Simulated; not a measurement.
Program: an electronic-structure code.

Input file:

```yaml
crystal:
  lattice:
    - [8.1, 0.0, 0.0]
    - [0.0, 8.1, 0.0]
    - [0.0, 0.0, 8.1]
  atoms:
    - { symbol: Al, position: [0.4999725, 6.56e-06, 0.00037241] }
    - { symbol: Al, position: [0.74914907, 0.25085377, 0.0008479] }
    - { symbol: Al, position: [0.74943632, 5.0e-06, 0.2499468] }
    - { symbol: Al, position: [-7.46e-06, -8.5e-07, 4.465e-05] }
    - { symbol: Al, position: [0.25083203, 0.25083003, 0.00083164] }
    - { symbol: Al, position: [0.49997643, 0.49999765, -0.00420567] }
    - { symbol: Al, position: [0.74914722, 0.74914486, 0.00084842] }
    - { symbol: Al, position: [0.25042233, 6.18e-06, 0.24995186] }
    - { symbol: Al, position: [0.49997754, 0.24553781, 0.2499621] }
    - { symbol: Al, position: [0.75468801, 0.49999783, 0.24996303] }
    - { symbol: Al, position: [0.49996744, 4.59e-06, 0.49938996] }
    - { symbol: Al, position: [0.74914684, 0.25084674, 0.49914552] }
    - { symbol: Al, position: [0.74990443, -1.9e-07, 0.74999861] }
    - { symbol: Al, position: [6.467e-05, 0.49999726, 0.00036915] }
    - { symbol: Al, position: [0.25083492, 0.74916756, 0.00083421] }
    - { symbol: Al, position: [5.585e-05, 0.2504841, 0.24994956] }
    - { symbol: Al, position: [0.24569293, 0.49999771, 0.24996111] }
    - { symbol: Al, position: [0.49997766, 0.75450125, 0.2499623] }
    - { symbol: Al, position: [5.9e-07, -3.0e-08, 0.49989877] }
    - { symbol: Al, position: [0.25085303, 0.25085826, 0.49914303] }
    - { symbol: Al, position: [0.49997836, 0.49999785, 0.50484635] }
    - { symbol: Al, position: [0.74914872, 0.74915395, 0.49914705] }
    - { symbol: Al, position: [0.25006174, -6.9e-07, 0.74999055] }
    - { symbol: Al, position: [0.49997009, 0.25047871, 0.75009408] }
    - { symbol: Al, position: [0.74944412, 0.49999684, 0.75008337] }
    - { symbol: Al, position: [5.468e-05, 0.74950136, 0.24994905] }
    - { symbol: Al, position: [4.546e-05, 0.49999674, 0.49939261] }
    - { symbol: Al, position: [0.25085241, 0.74914115, 0.49914228] }
    - { symbol: Al, position: [-3.67e-06, 0.25008036, 0.74999418] }
    - { symbol: Al, position: [0.25041349, 0.49999715, 0.75010259] }
    - { symbol: Al, position: [0.49996978, 0.74950668, 0.75009211] }
    - { symbol: Al, position: [-3.17e-06, 0.74991615, 0.74999501] }
    - { symbol: H, position: [0.50279067, 0.50028644, 0.25468532] }
basis:
  ecutwfc: 420.0
kpoints:
  mp_grid: { grid: [2, 2, 2] }
hamiltonian:
  xc: pbe
scf:
  occupations: { method: gaussian, width: 0.15 }
  lower_state_search: "off"
  max_iter: 3
neb:
  images: 5
  f_tol: 0.05
  initial_path: idpp
  max_iterations: 8
  final_atoms:
    - { symbol: Al, position: [0.49914847, 0.00084934, 0.0008524] }
    - { symbol: Al, position: [0.7500399, 0.24996854, 0.00048039] }
    - { symbol: Al, position: [0.75004352, 0.00041491, 0.24999539] }
    - { symbol: Al, position: [0.00084034, 0.0008398, 0.00083976] }
    - { symbol: Al, position: [0.24998405, 0.24997634, -0.00445903] }
    - { symbol: Al, position: [0.49914471, 0.49914445, 0.00085158] }
    - { symbol: Al, position: [0.74999727, 0.74999583, 7.487e-05] }
    - { symbol: Al, position: [0.24998361, -0.0043045, 0.24999625] }
    - { symbol: Al, position: [0.50463181, 0.24997684, 0.24999643] }
    - { symbol: Al, position: [0.75003487, 0.4994349, 0.24999489] }
    - { symbol: Al, position: [0.4991464, 0.00085006, 0.49914586] }
    - { symbol: Al, position: [0.75003862, 0.24996804, 0.49949745] }
    - { symbol: Al, position: [0.74999573, 5.58e-05, 0.74999921] }
    - { symbol: Al, position: [0.0008525, 0.49914559, 0.00085476] }
    - { symbol: Al, position: [0.2499788, 0.75005936, 0.00047853] }
    - { symbol: Al, position: [-0.00436109, 0.24997595, 0.24999629] }
    - { symbol: Al, position: [0.2499845, 0.50470821, 0.24999645] }
    - { symbol: Al, position: [0.49946048, 0.75005405, 0.24999498] }
    - { symbol: Al, position: [0.00084358, 0.00084279, 0.49915732] }
    - { symbol: Al, position: [0.24998418, 0.24997654, 0.50451858] }
    - { symbol: Al, position: [0.49914621, 0.49914567, 0.49914862] }
    - { symbol: Al, position: [0.7499978, 0.74999663, 0.49991984] }
    - { symbol: Al, position: [0.24997978, 0.00041644, 0.75000972] }
    - { symbol: Al, position: [0.49945734, 0.24996716, 0.75000813] }
    - { symbol: Al, position: [0.74999935, 0.49990844, 0.75000001] }
    - { symbol: Al, position: [0.00043863, 0.7500627, 0.24999531] }
    - { symbol: Al, position: [0.00085233, 0.49914439, 0.4991441] }
    - { symbol: Al, position: [0.24997847, 0.75005745, 0.49949927] }
    - { symbol: Al, position: [0.00044205, 0.24996943, 0.75000941] }
    - { symbol: Al, position: [0.2499775, 0.49943355, 0.75000782] }
    - { symbol: Al, position: [0.49991206, 0.74999803, 0.74999988] }
    - { symbol: Al, position: [6.392e-05, 0.74999441, 0.74999935] }
    - { symbol: H, position: [0.25198445, 0.25295752, 0.25043676] }
  order_check: true
```

Run as:

```bash
$ dft run input.yaml --threads 2 --pin off --max-ram 5120MiB --backend cpu --events-out ev --progress --plain --runs-dir out
```

Question: What does the program answer?

Answer: No converged result was reached.

```
[...]
Error: did not converge after 3 iterations: dr2 = 1.79e-4 (threshold 1.00e-7), under the density mixer `msr1`, which `scf.mixing.algorithm: auto` chose by the deck's other keys (type `scf.mixing.algorithm: msr1` to keep it); raise `scf.max_iter`, which need not help a stalled SCF, or adjust the mixing (`scf.mixing`) or, under a smearing, its width (`scf.occupations.width`, in either direction: another width is another result); this run sums exchange and correlation on more points than the dense …
```

Run time: the run behind this (33 atoms in its input, 3 SCF iterations) lasted 5.3 s of wall time on 2 threads of Arm Neoverse V2, with a peak memory of 0.95 GiB. The host was shared, and the program was a development build.
